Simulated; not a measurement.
Spin-orbit splitting of the highest occupied p, d or f shell (eV) across the periodic table, ions of charge +2 in their NIST ground configurations, period by period with the f blocks last; some elements are not shown. Method: Dirac Kohn-Sham, PBE, spin-unpolarised, spherical densities, finite nucleus; open shells are shared between the two j in proportion to 2j + 1; Fermi nuclear charge, rms radius of each element as measured or else 0.836 A^(1/3) + 0.57 fm; computed with a radial shooting solver on a logarithmic mesh with Libxc functionals.

N 0.0298(2p)  O 0.0527(2p)  F 0.0869(2p)  Ne 0.136(2p)
Mg 0.291(2p)  Al 0.444(2p)  Si 0.650(2p)  P 0.0791(3p)  S 0.116(3p)  Cl 0.163(3p)  Ar 0.223(3p)
K 0.298(3p)  Ca 0.389(3p)  Sc 0.0360(3d)  Ti 0.0516(3d)  V 0.0710(3d)  Cr 0.0947(3d)  Mn 0.123(3d)  Fe 0.158(3d)  Co 0.198(3d)  Ni 0.245(3d)  Cu 0.300(3d)  Zn 0.363(3d)  Ga 0.466(3d)  Ge 0.588(3d)  As 0.401(4p)  Se 0.515(4p)  Br 0.648(4p)  Kr 0.803(4p)
Rb 0.980(4p)  Sr 1.18(4p)  Zr 0.155(4d)  Nb 0.200(4d)  Mo 0.250(4d)  Tc 0.308(4d)  Ru 0.373(4d)  Rh 0.446(4d)  Pd 0.527(4d)  Ag 0.617(4d)  Cd 0.717(4d)  In 0.873(4d)  Sn 1.05(4d)  Sb 0.875(5p)  Te 1.07(5p)  I 1.29(5p)  Xe 1.54(5p)
Cs 1.81(5p)  Ba 2.12(5p)  Lu 1.53(4f)  Hf 0.577(5d)  Ta 0.700(5d)  W 0.836(5d)  Re 0.983(5d)  Os 1.14(5d)  Ir 1.32(5d)  Pt 1.50(5d)  Au 1.71(5d)  Hg 1.92(5d)  Tl 2.25(5d)  Pb 2.61(5d)  Bi 2.71(6p)  Po 3.22(6p)  At 3.78(6p)  Rn 4.39(6p)
Fr 5.05(6p)  Ra 5.77(6p)  Lr 2.66(5f)  Rf 3.00(5f)  Db 1.50(6d)  Sg 1.74(6d)  Bh 2.00(6d)  Hs 2.27(6d)
La 0.243(5d)  Ce 0.289(4f)  Pr 0.347(4f)  Nd 0.409(4f)  Pm 0.474(4f)  Sm 0.545(4f)  Eu 0.620(4f)  Gd 0.359(5d)  Tb 0.788(4f)  Dy 0.881(4f)  Ho 0.980(4f)  Er 1.09(4f)  Tm 1.20(4f)  Yb 1.32(4f)
Ac 6.91(6p)  Th 0.599(5f)  Pa 0.642(6d)  U 0.773(5f)  Np 0.901(5f)  Pu 1.03(5f)  Am 1.17(5f)  Cm 1.32(5f)  Bk 1.47(5f)  Cf 1.63(5f)  Es 1.79(5f)  Fm 1.97(5f)  Md 2.15(5f)  No 2.34(5f)

Timing: 100 timed runs behind this took 0.03 to 0.17 s of wall time each (median 0.1 s), on one thread (processor not recorded).
